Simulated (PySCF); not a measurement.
Input for PySCF:
```python
from pyscf import gto, scf, dft, solvent

mol = gto.Mole()
mol.atom = '''
    Ge   -0.00000000   -0.00000000   -0.40135630
    F     0.00000000    0.00000000    1.42704462
'''
mol.basis = 'cc-pvdz'
mol.spin = 1
mol.verbose = 4
mol.build()

mf = dft.UKS(mol)
mf.xc = 'pbe0'
mf = mf.PCM()
mf.with_solvent.method = 'IEF-PCM'
mf.with_solvent.eps = 8.93
mf.kernel()
mf.analyze()
```

Task: Predict the total energy from PySCF with PBE0/cc-pVDZ, IEF-PCM(dichloromethane).

Result: -2176.4496 Eh

Task: Predict the number of basis functions from PBE0/cc-pVDZ, IEF-PCM(dichloromethane).

Result: 41

Task: Give the nuclear repulsion energy at the level PBE0/cc-pVDZ, IEF-PCM(dichloromethane).

Result: 83.3532 Eh

Task: Estimate the HOMO energy that PBE0/cc-pVDZ, IEF-PCM(dichloromethane) returns for this input.

Result: -4.95 eV

Task: Estimate the <S^2> that PBE0/cc-pVDZ, IEF-PCM(dichloromethane) returns for this input.

Result: 0.753

These values belong to the state on which the SCF converged, which isn't shown to be the lowest.
